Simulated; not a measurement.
Values are calculated unless marked as measured or tabulated.
Initial-state core-level shifts of neutral thorium when its valence configuration changes from [Rn] 6d2 7s2. Code: a radial shooting solver on a logarithmic mesh with Libxc functionals. Model: scalar-relativistic Kohn-Sham, r2SCAN, spin-polarised, spherical densities, finite nucleus; open shells are filled with parallel spins first (spin-orbit coupling, left out, can overturn this in heavy ions); meta-GGA in the generalised Kohn-Sham scheme; Fermi nuclear charge, rms radius 5.7848 fm. Shifts are changes of the shell-averaged eigenvalues in eV (positive: less bound); the change of the density at the nucleus, which sets a Mossbauer isomer shift, is in e/bohr^3, on a base of 5.726e+06.

valence                  2s      4p      5s      5d  density at nucleus
5f1 6d2 7s1          +5.208  +5.450  +5.389  +5.016              -210.3
6d1.5 7s2 7p0.5      -1.388  -1.381  -1.371  -1.368               +22.0
6d2 7p2              -2.353  -2.362  -2.362  -2.342              -267.0
5f1 6d1 7s2          +4.098  +4.361  +4.301  +3.896               -95.0
5f1 6d1.5 7s1 7p0.5  +4.132  +4.383  +4.321  +3.933              -208.8
6d2.5 7s1.5          +0.714  +0.708  +0.701  +0.704               -72.3
6d4                  +2.630  +2.609  +2.588  +2.604              -285.6
6d2 7s1 7p1          -1.092  -1.097  -1.097  -1.089              -117.3

Cost: 9 timed runs behind this took 0.34 to 0.39 s of wall time each (median 0.37 s), on one thread (processor not recorded).
